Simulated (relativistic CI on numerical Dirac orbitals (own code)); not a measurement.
Method of calculation: Dirac-Coulomb-Breit CI, orbitals from a KLI potential per configuration, model QED, unscaled Slater integrals (own radial code, finite nucleus).

The strongest absorption lines from the ground level of an ion, among the configurations computed and to levels below about 32800 eV (vacuum wavelength in Å, gf): 0.3819 (0.062), 0.3917 (0.061), 0.4038 (6.4e-06), 0.4812 (0.18), 0.5160 (0.00033), 0.5212 (0.27), 1.7591 (0.48), 35.629 (0.0065).

Problem. Which ion is it?
A. Md C
B. Md XCVIII
C. Ts CXIV
D. Md XCVI

Solution. B. Md XCVIII has 4 electrons and the ground level 2s² ¹S0; the strongest line goes to 2s2p ¹P°1. The pattern of lines fixes the number of electrons, and along that sequence the line energies rise steadily with the charge (about as its square where n changes within one kind of shell, about linearly where n is kept but much faster in heavy ions where fine structure, which grows about as Z⁴, sets the gap, and irregularly where shells cross), which fixes Z. Configurations outside the model, such as inner-shell arrays, can give stronger lines. At this charge energies of transitions that change n are usually good to better than 1 %, and those within a shell (Δn = 0) to a few per cent.

LS names give the leading component of a level, which can be under half, so a name can repeat, a term be missing and a line seem to break the LS rules.

The calculation behind this took 0.39 s of wall time on one thread (processor not recorded).
